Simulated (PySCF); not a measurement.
Compound: C3H7NSSi2.
SMILES with atom numbers: `[N:1]#[C:2][Si@H:3]1[CH2:4][SiH2:5][S:6][CH2:7]1` (hydrogens: H8 on Si3; H9, H10 on C4; H11, H12 on Si5; H13, H14 on C7)

Geometry (GFN2-xTB, Å), atoms numbered from 1 in this order:
```
atom  x, y, z in Å
N1     3.5369   -0.3720   -1.0096
C2     2.5648   -0.3071   -0.4079
Si3    0.9855   -0.1682    0.5794
C4    -0.0304    1.3266   -0.0129
Si5   -1.8554    0.8053   -0.2316
S6    -1.8732   -1.2490    0.3913
C7    -0.1067   -1.6578    0.1107
H8     1.3196   -0.1557    2.0045
H9     0.0418    2.1478    0.6972
H10    0.3540    1.7098   -0.9573
H11   -2.7668    1.5003    0.6643
H12   -2.2591    0.9031   -1.6326
H13   -0.0009   -1.9454   -0.9349
H14    0.0892   -2.5382    0.7174
```

The calculation used TDDFT CAM-B3LYP/def2-SVPD, vertical, gas phase, core orbitals frozen in the response (PySCF 2.14.0, density-fitted response routines).

Problem. List the vertical singlet excitations with oscillator strengths and describe the spectrum.

Solution. 

```json
{"state": "S1", "E (eV)": "5.42", "λ (nm)": "229.0", "ν̃ (cm⁻¹)": "43680", "f": "0.0027", "main configurations (H = HOMO, L = LUMO)": "H→L (43%), H→L+2 (27%), H→L+1 (9%)"}
{"state": "S2", "E (eV)": "5.90", "λ (nm)": "210.0", "ν̃ (cm⁻¹)": "47610", "f": "0.013", "main configurations (H = HOMO, L = LUMO)": "H→L+2 (64%), H→L (27%)"}
{"state": "S3", "E (eV)": "6.28", "λ (nm)": "197.3", "ν̃ (cm⁻¹)": "50690", "f": "0.022", "main configurations (H = HOMO, L = LUMO)": "H→L+1 (78%), H→L (9%)"}
{"state": "S4", "E (eV)": "6.51", "λ (nm)": "190.3", "ν̃ (cm⁻¹)": "52540", "f": "0.010", "main configurations (H = HOMO, L = LUMO)": "H→L+3 (46%), H→L+4 (32%)"}
{"state": "S5", "E (eV)": "6.86", "λ (nm)": "180.7", "ν̃ (cm⁻¹)": "55340", "f": "0.038", "main configurations (H = HOMO, L = LUMO)": "H→L+5 (62%), H→L (8%)"}
{"state": "S6", "E (eV)": "6.96", "λ (nm)": "178.2", "ν̃ (cm⁻¹)": "56110", "f": "0.0004", "main configurations (H = HOMO, L = LUMO)": "H→L+4 (40%), H→L+3 (20%)"}
{"state": "S7", "E (eV)": "7.05", "λ (nm)": "175.8", "ν̃ (cm⁻¹)": "56870", "f": "0.0099", "main configurations (H = HOMO, L = LUMO)": "H-1→L (40%), H-1→L+2 (12%), H-2→L (9%)"}
{"state": "S8", "E (eV)": "7.18", "λ (nm)": "172.8", "ν̃ (cm⁻¹)": "57880", "f": "0.0093", "main configurations (H = HOMO, L = LUMO)": "H-2→L (14%), H-1→L+1 (12%)"}
```

Triplets, Tamm–Dancoff:

```csv
state,E (eV),λ (nm),"main configurations (H = HOMO, L = LUMO)"
T1,4.95,250.4,"H→L+2 (36%), H→L (35%)"
T2,5.64,219.8,"H→L+2 (48%), H→L (29%), H→L+3 (10%)"
T3,5.93,209.0,"H-3→L (12%), H-7→L (10%), H-1→L (9%)"
```

The lowest singlet comes at 229 nm (522 kJ/mol) in the ultraviolet; it is very weak; its leading configuration is HOMO→LUMO (43%). The strongest level in the table is S5 at 6.86 eV (181 nm, f = 0.038). Löwdin shares by element: HOMO sulfur 68%, carbon 12% or more, silicon 9% or more; LUMO silicon 20% or more, carbon 18% or more, nitrogen 16%, sulfur 12% (atoms not listed hold the other 34%). Of the 8 states listed, 4 reach f = 0.01 and 1 stays under 0.0005. Weighted by f, the mean energy of these states is 6.60 eV. The listed states span 1.76 eV, and the widest gap between neighbours is 0.49 eV (S1 to S2). Singlets were solved by full linear response, triplets in the Tamm–Dancoff approximation.

One conformer stands for the species.

The TDDFT CAM-B3LYP/def2-SVPD run behind this (14 atoms in its input) needed 87 s of wall time on one thread of Arm Neoverse N1, with a peak memory of 0.97 GiB. The host was shared with other jobs.
